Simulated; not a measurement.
The numbers below are computed, except where a source is named.
No0.25+, configuration [Xe] 4f14 5d10 5f14 6s(up 1, down 0.75) 6p6 7s2 (fractional occupations, a model configuration). Code: a radial shooting solver on a logarithmic mesh with Libxc functionals. Model: scalar-relativistic Kohn-Sham, BLYP, spin-polarised, spherical densities, finite nucleus; Fermi nuclear charge, rms radius 5.9 fm (estimated from 0.836 A^(1/3) + 0.57 fm).

Normalised radial functions P(r) = r R(r), r in bohr:

| r | 6p down | 5f down | 7s down |
|---|---|---|---|
| 0.001509 | 0.0062 | 0.0000 | 0.0340 |
| 0.002439 | 0.0130 | 0.0000 | 0.0409 |
| 0.003941 | 0.0266 | 0.0000 | 0.0442 |
| 0.00637 | 0.0524 | 0.0001 | 0.0382 |
| 0.01029 | 0.0956 | 0.0003 | 0.0155 |
| 0.01664 | 0.1508 | 0.0016 | -0.0256 |
| 0.02688 | 0.1759 | 0.0081 | -0.0623 |
| 0.04345 | 0.0782 | 0.0358 | -0.0378 |
| 0.07021 | -0.1592 | 0.1301 | 0.0608 |
| 0.1135 | -0.1984 | 0.3464 | 0.0632 |
| 0.1834 | 0.2243 | 0.5610 | -0.1055 |
| 0.2963 | 0.1666 | 0.2947 | -0.0043 |
| 0.4789 | -0.4757 | -0.5667 | 0.1631 |
| 0.774 | 0.1223 | -1.0606 | -0.1879 |
| 1.251 | 0.9260 | -0.7601 | -0.1516 |
| 2.021 | 0.6259 | -0.3222 | 0.3925 |
| 3.267 | 0.1488 | -0.0905 | 0.5911 |
| 5.279 | 0.0104 | -0.0151 | 0.3163 |
| 8.532 | 0.0001 | -0.0010 | 0.0598 |

6p down: eigenvalue -28.103 eV, 4 radial nodes at r = 0.0517, 0.147, 0.332, 0.734 bohr, <r> = 1.56 bohr, 90 % of the charge inside 2.28 bohr. 5f down: eigenvalue -8.478 eV, 1 radial node at r = 0.356 bohr, <r> = 1.05 bohr, 90 % of the charge inside 1.69 bohr. 7s down: eigenvalue -5.710 eV, 6 radial nodes at r = 0.0126, 0.0532, 0.137, 0.298, 0.622, 1.45 bohr, <r> = 3.59 bohr, 90 % of the charge inside 5.31 bohr.

The run behind this needed 0.39 s on one thread (processor not recorded).
